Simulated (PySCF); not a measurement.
Geometry:
```csv
atom,x (Å),y (Å),z (Å)
In1,0.199,0.037,-2.542
C2,0.100,0.007,-0.195
N3,-0.005,-0.018,0.957
C4,-0.148,-0.051,2.358
H5,-1.216,-0.088,2.613
H6,0.301,0.853,2.792
H7,0.356,-0.943,2.755
Cl8,2.519,0.065,-2.894
Cl9,-1.001,2.015,-2.917
Cl10,-0.981,-1.954,-2.924
```

Method: shieldings: GIAO PBE0/pcSseg-1 (def2-TZVP on In), geometry: PBE0-D3(BJ)/def2-SVP, in PySCF 2.14 (no solvent, one conformer, averaged over atoms made equivalent by symmetry, fast rotation or ring inversion, scalar relativity only through the core potential).

δ = σ(ref) − σ, references computed at the same level: 13C (184.41 ppm), 1H (31.27 ppm) vs TMS; 15N (265.67 ppm) against NH3; HCl for 35Cl (943.27 ppm).

```tsv
atoms	nucleus	count	δ (ppm)
N3	15N	1	179.5
C4	13C	1	?
Cl8/Cl9/Cl10	35Cl	3	-15
C2	13C	1	?
H5/H6/H7	1H	3	3.40
```

Q: Complete the table.

A: 
- C2: 145.1 ppm, carbon bonded to In, N
- C4: 26.2 ppm, carbon bonded to N, 3 H

In is described by an effective core potential, so it has no shielding of its own here; spin–orbit effects on the atoms bonded to it, which can be large, are absent, and the values of these neighbours are rough. Shifts are as computed, not scaled to solution data. Of 1309 compounds with measured shifts, 239 miss one by over three times the rms of a fit or turn the order of signals round; such compounds aren't used in these exercises. Experimental scales use liquid or dissolved standards, which lie at an offset from isolated NH3 (liquid NH3: subtract about 20 ppm). Unscaled 15N shifts of sp2 nitrogen come out 20 to 40 ppm too high even then.

Time and hardware: the PBE0/pcSseg-1 In:def2-TZVP NMR shielding run behind this (10 atoms in its input) took 20 s of wall time on one thread of AMD EPYC 9B45, with a peak memory of 1.1 GiB. The host was shared, so the time is rough.
